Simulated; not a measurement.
C₆H₁₇Cl₂HfNSi (`C[N](C)[Hf]([Cl])([Cl])[CH2][Si](C)(C)C`). The species carries charge 0 and has multiplicity 1. Hf takes the def2 core potential. Geometry: relaxed with PBE0-D4/def2-TZVP. It is one conformer, not always the lowest.

```xyz
28

C    -1.102   -1.916   -2.225
N     0.129   -1.929   -1.468
C     1.307   -1.801   -2.292
Hf   -0.015   -2.082    0.518
Cl    2.118   -2.086    1.526
Cl   -1.466   -3.864    1.071
C    -1.072   -0.245    1.071
Si   -0.115    1.370    1.092
C     0.869    1.497    2.681
C    -1.301    2.821    0.981
C     1.054    1.446   -0.377
H    -1.229   -0.970   -2.768
H    -1.972   -2.038   -1.569
H    -1.134   -2.736   -2.954
H     1.372   -2.620   -3.021
H     2.212   -1.821   -1.682
H     1.299   -0.856   -2.851
H    -1.534   -0.394    2.058
H    -1.897   -0.136    0.351
H     1.577    0.671    2.781
H     0.209    1.482    3.553
H     1.437    2.431    2.711
H    -0.763    3.774    1.008
H    -1.877    2.789    0.052
H    -2.010    2.812    1.813
H     1.839    0.688   -0.310
H     0.518    1.294   -1.318
H     1.546    2.422   -0.428
```

**Question.** What is the dipole moment at B3LYP/def2-TZVPP? (An estimate is asked.)

**Answer.** Computed: 2.84 D, with components (-0.28, 1.32, -2.51) D in this frame, pointing from negative to positive charge.

**Question.** And with PBE, r2SCAN, ωB97M-V? (Estimate.)

**Answer.** The program gave: PBE 2.88 D, r2SCAN 2.94 D, ωB97M-V 2.74 D.

**Question.** Give the Mulliken charges with B3LYP, PBE, r2SCAN in def2-TZVPP. (An estimate is asked.)

**Answer.** Computed: 
```json
{"atom": "C1", "B3LYP": "-0.16", "PBE": "-0.16", "r2SCAN": "-0.03"}
{"atom": "N2", "B3LYP": "-0.27", "PBE": "-0.18", "r2SCAN": "-0.28"}
{"atom": "C3", "B3LYP": "-0.17", "PBE": "-0.17", "r2SCAN": "-0.05"}
{"atom": "Hf4", "B3LYP": "0.73", "PBE": "0.59", "r2SCAN": "0.75"}
{"atom": "Cl5", "B3LYP": "-0.30", "PBE": "-0.27", "r2SCAN": "-0.30"}
{"atom": "Cl6", "B3LYP": "-0.30", "PBE": "-0.28", "r2SCAN": "-0.31"}
{"atom": "C7", "B3LYP": "-0.39", "PBE": "-0.31", "r2SCAN": "-0.41"}
{"atom": "Si8", "B3LYP": "0.46", "PBE": "0.30", "r2SCAN": "0.43"}
{"atom": "C9", "B3LYP": "-0.38", "PBE": "-0.35", "r2SCAN": "-0.30"}
{"atom": "C10", "B3LYP": "-0.40", "PBE": "-0.38", "r2SCAN": "-0.32"}
{"atom": "C11", "B3LYP": "-0.39", "PBE": "-0.35", "r2SCAN": "-0.30"}
{"atom": "H12", "B3LYP": "0.09", "PBE": "0.09", "r2SCAN": "0.05"}
{"atom": "H13", "B3LYP": "0.09", "PBE": "0.09", "r2SCAN": "0.06"}
{"atom": "H14", "B3LYP": "0.10", "PBE": "0.09", "r2SCAN": "0.06"}
{"atom": "H15", "B3LYP": "0.10", "PBE": "0.09", "r2SCAN": "0.06"}
{"atom": "H16", "B3LYP": "0.09", "PBE": "0.09", "r2SCAN": "0.06"}
{"atom": "H17", "B3LYP": "0.09", "PBE": "0.09", "r2SCAN": "0.05"}
{"atom": "H18", "B3LYP": "0.11", "PBE": "0.11", "r2SCAN": "0.10"}
{"atom": "H19", "B3LYP": "0.09", "PBE": "0.09", "r2SCAN": "0.08"}
{"atom": "H20", "B3LYP": "0.10", "PBE": "0.10", "r2SCAN": "0.08"}
{"atom": "H21", "B3LYP": "0.09", "PBE": "0.09", "r2SCAN": "0.07"}
{"atom": "H22", "B3LYP": "0.09", "PBE": "0.09", "r2SCAN": "0.07"}
{"atom": "H23", "B3LYP": "0.09", "PBE": "0.09", "r2SCAN": "0.06"}
{"atom": "H24", "B3LYP": "0.08", "PBE": "0.09", "r2SCAN": "0.06"}
{"atom": "H25", "B3LYP": "0.09", "PBE": "0.10", "r2SCAN": "0.06"}
{"atom": "H26", "B3LYP": "0.09", "PBE": "0.09", "r2SCAN": "0.07"}
{"atom": "H27", "B3LYP": "0.09", "PBE": "0.09", "r2SCAN": "0.07"}
{"atom": "H28", "B3LYP": "0.09", "PBE": "0.09", "r2SCAN": "0.07"}
```

B3LYP here is the variant with VWN-RPA as its local correlation; programs differ in this.

Wall times of runs on this molecule (28 atoms): PBE0-D4/def2-TZVPP single point, 2.7 s; B97M-V/def2-TZVPP single point, 4 s; wB97M-V/def2-TZVPP single point, 5 s; PBE0-D4/def2-TZVP relaxation, 46 s. They ran on one NVIDIA H100 GPU, with 11 threads of AMD EPYC 7R13. The hosts were shared, so the times are rough. The program was a development build.
